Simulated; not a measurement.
Reaction (redistribution): `[CH3][GeH]([F])[N]=C=O` + `[F][SnH2][F]` → `[CH3][GeH2][F]` + `O=C=[N][SnH]([F])[F]`

Isolated molecules relaxed with PBE0-D4/def2-TZVP; ΔE leaves out vibrations. CBS: MP2 limit from def2 TZ/QZ plus the TZ coupled-cluster correction, frozen cores. Functionals use def2-TZVPP. B3LYP here is the variant with VWN-RPA as its local correlation; programs differ in this. def2 core potentials past Kr. For Ge, Sn outer-core shells are correlated without core-valence functions, which leaves a few kJ/mol of doubt a bond. Scalar relativity is left out up to krypton. One conformer a species, not always the lowest.

`[CH3][GeH]([F])[N]=C=O`:

```xyz
10

C    -0.623   -1.127    1.151
Ge    0.284   -0.446   -0.401
F    -0.755   -0.656   -1.778
N     0.491    1.357   -0.206
C     0.619    2.347   -0.874
O     0.745    3.348   -1.455
H    -0.023   -0.942    2.043
H    -1.582   -0.619    1.255
H    -0.792   -2.199    1.047
H     1.634   -1.062   -0.782
```

`[F][SnH2][F]`:

```xyz
5

F    -1.750    0.342    0.353
Sn    0.100    0.104   -0.052
F     0.402   -1.740    0.340
H     0.977    1.003    1.084
H     0.271    0.291   -1.725
```

`[CH3][GeH2][F]`:

```xyz
8

C     0.273    0.323   -0.955
Ge   -0.301   -0.193    0.821
F     0.600   -1.634    1.232
H    -0.257    1.221   -1.277
H     0.065   -0.481   -1.661
H     1.344    0.527   -0.955
H    -1.782   -0.600    0.892
H     0.056    0.838    1.904
```

`O=C=[N][SnH]([F])[F]`:

```xyz
7

O    -0.519   -1.051   -2.765
C    -0.052   -0.496   -1.860
N     0.497    0.113   -0.973
Sn    0.195    0.377    0.968
F    -1.572    1.042    1.162
F     0.123   -1.351    1.751
H     1.329    1.364    1.718
```

| level | ΔE (kJ/mol) | difference from CCSD(T)/CBS |
| --- | --- | --- |
| PBE-D4 | 18.6 | 4.6 |
| r2SCAN-D4 | 19.1 | 5.1 |
| r2SCAN | 18.9 | 4.9 |
| B3LYP | 19.3 | 5.3 |
| r2SCAN0 | 20.5 | 6.5 |
| CAM-B3LYP | 20.5 | 6.5 |
| RPA@PBE/def2-TZVPP | 18.1 | 4.1 |
| SCS-MP2/def2-TZVPP | 18.4 | 4.4 |
| MP2/def2-QZVPP | 15.3 | 1.3 |
| SCS-MP2/def2-QZVPP | 15.3 | 1.3 |
| CCSD(T)/CBS | 14.0 | 0 |

Largest T1 diagnostic among the species: 0.016.

At CCSD(T), def2-SVP lies +7.6 kJ/mol from the extrapolated value and def2-TZVPP +4.8 kJ/mol. Leaving LDA and LC-ωPBE aside and taking each functional with its dispersion term where it has one, the values, not all of them listed here, spread over 2.9 kJ/mol, from revPBE-D4 to r2SCAN0-D4. LDA lies +6.4 kJ/mol from PBE without D4.

CCSD(T)/CBS has its own doubt, a few kJ/mol and more with outer-core shells, so smaller differences from it don't rank the levels.

Wall-clock times of runs on species here (5 to 10 atoms): revPBE-D4/def2-TZVPP single point (4 runs), 0.85 to 2.2 s each on 2 to 4 threads; PBE0-D4/def2-TZVPP single point (4 runs), 0.95 to 3.5 s each on 2 to 4 threads; r2SCAN-D4/def2-TZVPP single point (4 runs), 1.6 to 5.5 s each on 2 to 4 threads; CCSD(T)/def2-SVP single point (4 runs), 0.85 to 15 s each on 2 to 4 threads; PBE0-D4/def2-TZVP relaxation (4 runs), 7.5 s to 2.7 min each on 2 to 4 threads, plus one NVIDIA H100 GPU for one of the runs; PBE0-D4/def2-TZVP vibrational analysis (4 runs), 9.5 s to 3.3 min each on 2 to 4 threads, plus one NVIDIA H100 GPU for one of the runs. They ran on AMD EPYC 7R13 or Arm Neoverse V2 (where recorded). Some hosts and some GPUs were shared, so the times are rough. The program was a development build.
